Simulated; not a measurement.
Task: All-electron atom: Ra22.375+ in [Kr] 4d(3/2: 4, 5/2: 5.625) 4f14 5s2 5p4 (fractional occupations, a model configuration). Method: Dirac Kohn-Sham, PBE, spin-unpolarised, spherical densities, finite nucleus; open shells fill j = l - 1/2 first; Fermi nuclear charge, rms radius 5.7211 fm; computed with a radial shooting solver on a logarithmic mesh with Libxc functionals. Some entries of the table are withheld. Estimate them.

| orbital | occ. | eigenvalue (Ry) | <r^2> (bohr^2) |
|---|---|---|---|
| 1s1/2 | 2 | (1) | 0.0002965 |
| 2s1/2 | 2 | -1442.523 | 0.004397 |
| 2p1/2 | 2 | -1391.569 | 0.003054 |
| 2p3/2 | 4 | -1165.469 | 0.004224 |
| 3s1/2 | 2 | -387.1240 | 0.02839 |
| 3p1/2 | 2 | (2) | 0.02559 |
| 3p3/2 | 4 | (3) | 0.03177 |
| 3d3/2 | 4 | -274.3458 | 0.02396 |
| 3d5/2 | 6 | -263.6285 | 0.02561 |
| 4s1/2 | 2 | -123.5697 | 0.1321 |
| 4p1/2 | 2 | (4) | 0.1322 |
| 4p3/2 | 4 | (5) | 0.1598 |
| 4d3/2 | 4 | -82.91378 | (6) |
| 4d5/2 | 5.625 | -80.40915 | (7) |
| 4f5/2 | 6 | -58.25388 | (8) |
| 4f7/2 | 8 | -57.61283 | (9) |
| 5s1/2 | 2 | -52.72300 | 0.5211 |
| 5p1/2 | 2 | (10) | 0.5535 |
| 5p3/2 | 2 | (11) | 0.6432 |

Result: 
(1) 1s1/2 eigenvalue (Ry): -7677.257
(2) 3p1/2 eigenvalue (Ry): -363.7889
(3) 3p3/2 eigenvalue (Ry): -312.2135
(4) 4p1/2 eigenvalue (Ry): -113.1331
(5) 4p3/2 eigenvalue (Ry): -99.81939
(6) 4d3/2 <r^2> (bohr^2): 0.1600
(7) 4d5/2 <r^2> (bohr^2): 0.1688
(8) 4f5/2 <r^2> (bohr^2): 0.1626
(9) 4f7/2 <r^2> (bohr^2): 0.1668
(10) 5p1/2 eigenvalue (Ry): -48.50324
(11) 5p3/2 eigenvalue (Ry): -44.79644

Cost: the run behind this took 0.21 s of wall time on one thread (processor not recorded).
